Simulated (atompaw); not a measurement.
**Building the PAW (atompaw) potential for lutetium (LDA (PW92), scalar-relativistic).**

- Element: lutetium (Lu)
- Generator: atompaw 4.2.0.5
- Type: PAW
- Functional: LDA (PW92)
- Relativity: scalar-relativistic
- Frozen core: [Xe] 4f14
- Valence charge: 3
- Reference configuration: 5d1 6s2 6p0
- Partial waves: 6s (bound): rc 2.40 bohr; 6s channel at 0.2 Ry: rc 3.00 bohr; 6p (bound, empty): rc 3.00 bohr; 6p channel at 3.15 Ry: rc 3.00 bohr; 5d (bound): rc 2.55 bohr; 5d channel at 4.95 Ry: rc 2.55 bohr
- Local potential: ultrasoft scheme with l = 3 at 0 Ry, radius 2.45 bohr
- Core correction: smooth core density matched at 2.00 bohr
- Augmentation charge: sinc compensation charge, radius 2.35 bohr; PAW radius 3.00 bohr; waves and projectors: custom polynom2 7 10 vanderbiltortho

(1) Does this generation succeed?

## Answers

(1) No. atompaw 4.2.0.5 stopped with "atompaw: The overlap operator has at least one negative eigenvalue!": the overlap operator built from these waves and projectors is not positive definite.

Cost: the atompaw run behind this lasted 19 s of wall time on one thread (processor not recorded).
